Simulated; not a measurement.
Someone meant to run BLYP/def2-SVP on hydrogen bromide (HBr), singlet, geometry from GFN2-xTB.

Here is a job for the program.
Input:
```yaml
crystal:
  periodic: [false, false, false]
  atoms:
    - {symbol: Br, position_ang: [-0.00000000, -0.00000000, -0.03893503]}
    - {symbol: H, position_ang: [0.00000000, 0.00000000, 1.36272591]}
basis:
  gaussian:
    orbitals: def2-SVP
hamiltonian:
  xc: blyp
magnetization: {spin_polarized: true, initial_magnetization: 1}
```

The log (banner, timings and long lists left out):

```
Error: a molecule whose nuclei and cores have a total charge of 36 cannot have a net charge of 0 together with 1 unpaired electrons
```

Question: Diagnose this run.

Answer: initial_magnetization was given the multiplicity, not the unpaired electrons. The program stops before any SCF cycle: `Error: a molecule whose nuclei and cores have a total charge of 36 cannot have a net charge of 0 together with 1 unpaired electrons`. Mend: 0.
```diff
   xc: blyp
-magnetization: {spin_polarized: true, initial_magnetization: 1}
```
The mended run converges to -2574.46366 Eh.
